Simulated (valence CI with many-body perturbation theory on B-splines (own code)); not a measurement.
# Energy levels of Cn99+

Computed by valence CI with perturbative core correlation (CI+MBPT): three valence electrons over a frozen Dirac-Fock core [Ne], radial functions for each j: 11 s, 11 p, 10 d, 8 f, 5 g, 2 h, with the one-electron correlation potential Σ1, the two-electron term Σ2, the three-electron term Σ3, Breit, model QED; selected CI, second order for the rest, scaled by the run's own slope (own B-spline code, finite nucleus).

The last digits are not significant, and no measured levels were compared; by estimate large intervals hold to a few tenths of a per cent, small ones and those within an open d or f shell to about a per cent. The start configuration was taken from a lighter ion of the sequence.

Levels 91 to 135 of 175, with energies above the lowest level, (3s^2 3p1/2) J=1/2. "Leading %" is the weight of the configuration and term that name the level; weights of strongly mixed levels are sums over their largest components and can fall short, so below about 35 % the name and the second component can differ from the true leading terms, or belong to a minority configuration. In the jj column 3d3/2^4 stands for four electrons in 3d with j = 3/2. Lifetimes count E1, E2, E3, M1 and M2 decay at the calculated energies, and are blank where another channel may lead or the interval is too uncertain; long ones can be off by a factor of two.

| No. | Configuration | Term | J | E (eV) | Leading % | g | Lifetime | Leading jj |
| --- | --- | --- | --- | --- | --- | --- | --- | --- |
| 91 | 3s3p4s | ⁴P° | 1/2 | 9349 | 84 | 2.328 | 1.89 fs | 3s 3p1/2 4s (99 %) |
| 92 | 3s3p4s | ⁴P° | 3/2 | 9374 | 57 | 1.517 | 1.75 fs | 3s 3p1/2 4s (100 %) |
| 93 | 3s3p4s | ²P° | 1/2 | 9398 | 95 | 0.697 | 1.97 fs | 3s 3p1/2 4s (100 %) |
| 94 | 3s3p4p | ⁴D | 1/2 | 9479 | 71 | 0.271 | 2.87 fs | 3s 3p1/2 4p1/2 (100 %) |
| 95 | 3s3p4p | ⁴D | 3/2 | 9504 | 38 | 1.071 | 1.80 fs | 3s 3p1/2 4p1/2 (100 %) |
| 96 | 3s3p4p | ⁴P | 1/2 | 9538 | 43 | 1.876 | 2.59 fs | 3s 3p1/2 4p1/2 (100 %) |
| 97 | 3p²4s | ⁴P | 1/2 | 9728 | 44 | 1.974 | 2.07 fs | 3p1/2^2 4s (99 %) |
| 98 | 3p³ | ²P° | 3/2 | 9774 | 50 | 1.295 | 2.30 fs | 3p3/2^3 (100 %) |
| 99 | 3p²4p | ²P° | 1/2 | 9852 | 48 | 0.638 | 1.32 fs | 3p1/2^2 4p1/2 (99 %) |
| 100 | 3p²3d | ²D | 3/2 | 10103 | 30 | 1.148 | 2.48 fs | 3p3/2^2 3d3/2 (100 %) |
| 101 | 3p²3d | ²F | 5/2 | 10115 | 29 | 1.113 | 2.53 fs | 3p3/2^2 3d3/2 (100 %) |
| 102 | 3p²3d | ²F | 7/2 | 10116 | 40 | 1.071 | 2.58 fs | 3p3/2^2 3d3/2 (100 %) |
| 103 | 3p²3d | ⁴P | 1/2 | 10118 | 53 | 1.788 | 2.48 fs | 3p3/2^2 3d3/2 (100 %) |
| 104 | 3p²3d | ²D | 3/2 | 10153 | 71 | 0.807 | 2.55 fs | 3p3/2^2 3d3/2 (100 %) |
| 105 | 3s²4p | ²P° | 3/2 | 10435 | 99 | 1.315 | 9.09 fs | 3s^2 4p3/2 (99 %) |
| 106 | 3p3d² | ⁴F° | 3/2 | 10459 | 29 | 0.882 | 2.71 fs | 3p3/2 3d3/2^2 (100 %) |
| 107 | 3p3d² | ²G° | 7/2 | 10469 | 36 | 0.999 | 2.82 fs | 3p3/2 3d3/2^2 (100 %) |
| 108 | 3p3d² | ⁴F° | 5/2 | 10470 | 31 | 0.958 | 2.77 fs | 3p3/2 3d3/2^2 (100 %) |
| 109 | 3p3d² | ⁴D° | 1/2 | 10472 | 69 | 0.222 | 2.70 fs | 3p3/2 3d3/2^2 (100 %) |
| 110 | 3p3d² | ²P° | 3/2 | 10518 | 40 | 1.294 | 2.73 fs | 3p3/2 3d3/2^2 (100 %) |
| 111 | 3s²4d | ²D | 3/2 | 10577 | 99 | 0.781 | 1.92 fs | 3s^2 4d3/2 (99 %) |
| 112 | 3p²3d | ²F | 7/2 | 10630 | 50 | 1.220 | 3.50 fs | 3p3/2^2 3d5/2 (100 %) |
| 113 | 3p²3d | ⁴F | 9/2 | 10631 | 66 | 1.225 | 3.55 fs | 3p3/2^2 3d5/2 (100 %) |
| 114 | 3p²3d | ²P | 1/2 | 10653 | 64 | 1.038 | 3.41 fs | 3p3/2^2 3d5/2 (100 %) |
| 115 | 3p²3d | ²D | 5/2 | 10683 | 73 | 1.180 | 3.49 fs | 3p3/2^2 3d5/2 (100 %) |
| 116 | 3p²3d | ²P | 3/2 | 10697 | 46 | 1.185 | 3.40 fs | 3p3/2^2 3d5/2 (100 %) |
| 117 | 3p²3d | ²D | 5/2 | 10703 | 51 | 1.186 | 3.44 fs | 3p3/2^2 3d5/2 (100 %) |
| 118 | 3s3p4p | ⁴P | 3/2 | 10708 | 34 | 1.414 | 7.54 fs | 3s 3p1/2 4p3/2 (100 %) |
| 119 | 3s3p4p | ²D | 5/2 | 10732 | 43 | 1.299 | 7.54 fs | 3s 3p1/2 4p3/2 (96 %) |
| 120 | 3s3p4p | ²D | 3/2 | 10740 | 44 | 1.207 | 6.00 fs | 3s 3p1/2 4p3/2 (100 %) |
| 121 | 3s3p4p | ²P | 1/2 | 10743 | 45 | 1.331 | 5.22 fs | 3s 3p1/2 4p3/2 (100 %) |
| 122 | 3s²4d | ²D | 5/2 | 10815 | 96 | 1.187 | 1.48 fs | 3s^2 4d5/2 (96 %) |
| 123 | 3d³ | ²D | 3/2 | 10844 | 44 | 0.749 | 2.96 fs | 3d3/2^3 (100 %) |
| 124 | 3s3p4d | ⁴F° | 3/2 | 10849 | 53 | 0.715 | 3.27 fs | 3s 3p1/2 4d3/2 (100 %) |
| 125 | 3s3p4d | ⁴F° | 5/2 | 10872 | 29 | 0.961 | 2.53 fs | 3s 3p1/2 4d3/2 (84 %) |
| 126 | 3s3p4d | ²D° | 3/2 | 10880 | 29 | 0.982 | 1.95 fs | 3s 3p1/2 4d3/2 (100 %) |
| 127 | 3s3p4d | ⁴D° | 1/2 | 10883 | 51 | 0.440 | 1.60 fs | 3s 3p1/2 4d3/2 (100 %) |
| 128 | 3s²4f | ²F° | 5/2 | 10901 | 84 | 0.863 | 739 as | 3s^2 4f5/2 (84 %) |
| 129 | 3p3d² | ⁴G° | 9/2 | 10976 | 61 | 1.142 | 4.04 fs | 3p3/2 3d3/2 3d5/2 (100 %) |
| 130 | 3p3d² | ⁴F° | 7/2 | 10987 | 33 | 1.182 | 3.94 fs | 3p3/2 3d3/2 3d5/2 (100 %) |
| 131 | 3s²4f | ²F° | 7/2 | 10997 | 99 | 1.127 | 689 as | 3s^2 4f7/2 (99 %) |
| 132 | 3p3d² | ²H° | 11/2 | 11005 | 76 | 1.101 | 4.23 fs | 3p3/2 3d3/2 3d5/2 (100 %) |
| 133 | 3p3d² | ²F° | 5/2 | 11009 | 34 | 1.165 | 3.91 fs | 3p3/2 3d3/2 3d5/2 (100 %) |
| 134 | 3p3d² | ⁴D° | 3/2 | 11010 | 45 | 1.052 | 3.86 fs | 3p3/2 3d3/2 3d5/2 (100 %) |
| 135 | 3p3d² | ⁴D° | 5/2 | 11011 | 50 | 1.281 | 3.91 fs | 3p3/2 3d3/2 3d5/2 (100 %) |

Where two levels of one J and parity lie close, their mixing, g and order are uncertain.

Run time: the calculation behind this needed 93 s of wall time on one thread of Intel Xeon Platinum 8259CL (Skylake/Cascade Lake). The host was shared with other jobs, which can slow a run.
